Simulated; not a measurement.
A structure drawn as `CC[SiH]F`, with this starting geometry:

```xyz
10

C     0.887   -0.183    0.626
C    -0.031   -0.602   -0.452
Si   -1.402    0.594   -0.785
F    -2.270    0.854    0.502
H     0.369   -0.097    1.636
H     1.696   -0.983    0.817
H     1.434    0.756    0.451
H     0.568   -0.701   -1.369
H    -0.441   -1.575   -0.241
H    -0.809    1.936   -1.186
```

Total charge 0; spin multiplicity 2.

(1) Relax it with the program at PBE-D4/def2-SVP and then PBE0-D4/def2-TZVP. Is the drawn bonding still there?

(2) Give the relaxed structure. (Estimate.)

Atoms count as bonded under 1.1 times the sum of their covalent radii (H–H under 0.85 Å, pairs among N, O and F under 1.55 Å), and a drawn bond as lost past 1.3 times.

Results:

(1) Yes, every drawn bond is still there and no new one forms.

(2) The calculation gave: 
Z-matrix (Å, degrees):
```
C
C 1 1.529
H 1 1.092 2 111.3
H 1 1.093 2 111.1 3 120.0
H 1 1.093 2 111.5 3 -120.0
Si 2 1.871 1 112.8 3 60.3
H 2 1.096 1 110.9 3 -179.6
H 2 1.094 1 110.8 3 -61.9
F 6 1.611 2 108.5 1 -56.9
H 6 1.496 2 111.2 1 59.6
```
All modes are real.

Wall times of runs on this molecule (10 atoms): PBE0-D4/def2-SVP single point, 1.1 s; PBE0-D4/def2-TZVP relaxation, 21 s; PBE0-D4/def2-TZVP vibrational analysis, 80 s. They ran on 4 threads of Arm Neoverse V2. The hosts were shared, and the program was a development build.
